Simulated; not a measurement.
Results of a calculation; reference values are marked as such.
All-electron atom: Tb2+ in [Kr] 4d10 4f9 5s1 5p6 6p1 (not the ground configuration). Code: a radial shooting solver on a logarithmic mesh with Libxc functionals. Model: scalar-relativistic Kohn-Sham, exchange-only r2SCAN, spin-polarised, spherical densities, finite nucleus; open shells are filled with parallel spins first (spin-orbit coupling, left out, can overturn this in heavy ions); meta-GGA in the generalised Kohn-Sham scheme; Fermi nuclear charge, rms radius 5.06 fm.

Normalised radial functions P(r) = r R(r), r in bohr:

r	5s up	4f up
0.0007693	0.0363	0.0000
0.0008955	0.0411	0.0000
0.001051	0.0468	0.0000
0.001223	0.0528	0.0000
0.001424	0.0595	0.0000
0.001658	0.0669	0.0000
0.001946	0.0754	0.0000
0.002265	0.0841	0.0000
0.002637	0.0935	0.0000
0.00307	0.1035	0.0000
0.003603	0.1144	0.0000
0.004194	0.1249	0.0000
0.004883	0.1352	0.0000
0.00573	0.1453	0.0000
0.00667	0.1536	0.0000
0.007765	0.1598	0.0000
0.00904	0.1629	0.0000
0.01061	0.1617	0.0000
0.01235	0.1548	0.0001
0.01438	0.1409	0.0001
0.01674	0.1188	0.0002
0.01964	0.0855	0.0004
0.02287	0.0438	0.0007
0.02662	-0.0071	0.0012
0.03099	-0.0652	0.0020
0.03637	-0.1297	0.0035
0.04234	-0.1877	0.0059
0.04929	-0.2338	0.0097
0.05784	-0.2582	0.0163
0.06733	-0.2478	0.0261
0.07839	-0.1969	0.0412
0.09126	-0.1037	0.0637
0.1071	0.0315	0.0984
0.1247	0.1746	0.1451
0.1451	0.3001	0.2085
0.169	0.3707	0.2908
0.1983	0.3495	0.3987
0.2308	0.2233	0.5193
0.2687	0.0096	0.6518
0.3153	-0.2551	0.7942
0.3671	-0.4655	0.9185
0.4274	-0.5570	1.0182
0.4975	-0.4795	1.0785
0.5839	-0.2171	1.0897
0.6797	0.1457	1.0508
0.7913	0.5275	0.9719
0.9212	0.8382	0.8643
1.081	1.0177	0.7331
1.258	1.0265	0.6032
1.465	0.9021	0.4770
1.706	0.6980	0.3611
2.002	0.4640	0.2555
2.33	0.2739	0.1741
2.713	0.1398	0.1116
3.183	0.0580	0.0646
3.706	0.0215	0.0355
4.314	0.0069	0.0184
5.022	0.0019	0.0086
5.894	0.0004	0.0033
6.861	0.0001	0.0011
7.988	0.0000	0.0003
9.299	0.0000	0.0001
10.91	0.0000	0.0000
12.7	0.0000	0.0000

5s up: eigenvalue -70.672 eV, 4 radial nodes at r = 0.0261, 0.103, 0.270, 0.641 bohr, <r> = 1.30 bohr, 90 % of the charge inside 1.87 bohr. 4f up: eigenvalue -25.084 eV, 0 radial nodes, <r> = 0.848 bohr, 90 % of the charge inside 1.46 bohr.

Time and hardware: the run behind this needed 0.3 s (wall time) on one thread (processor not recorded).
